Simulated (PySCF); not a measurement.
Zn(H)(GeH3) (GeH₄Zn), SMILES [GeH3][ZnH]. Atoms are numbered in the order given.

```xyz
6

Zn     0.0000     0.0000     1.2847
H      0.0000     0.0000     2.8408
Ge     0.0000     0.0000    -1.1315
H      1.2356    -0.7134    -1.7240
H      0.0000     1.4268    -1.7240
H     -1.2356    -0.7134    -1.7240
```
Charge 0, spin multiplicity 1.

Geometry: B3LYP-D3(BJ)/def2-TZVP.

Method: r2SCAN/def2-TZVPD in PySCF.

Mulliken values depend strongly on the basis, most of all with diffuse functions as here. ESP charges are fitted to the potential on shells at 1.4 to 2.0 van der Waals radii. Atomic charges (e):

| atom | meta-Löwdin | IAO | Mulliken | ESP fit |
|---|---|---|---|---|
| Zn1 | (withheld) | 1.00 | -0.13 | 0.54 |
| H2 | (withheld) | -0.48 | 0.05 | -0.29 |
| Ge3 | (withheld) | -0.34 | 0.06 | -0.29 |
| H4 | (withheld) | -0.06 | 0.01 | 0.01 |
| H5 | (withheld) | -0.06 | 0.01 | 0.01 |
| H6 | (withheld) | -0.06 | 0.01 | 0.01 |

### Question
What belongs in the gaps? (The exact figures need the calculation; the answer reports its results.)

### Answer

- Zn1, meta-Löwdin: 0.88
- H2, meta-Löwdin: -0.42
- Ge3, meta-Löwdin: -0.36
- H4, meta-Löwdin: -0.04
- H5, meta-Löwdin: -0.04
- H6, meta-Löwdin: -0.04
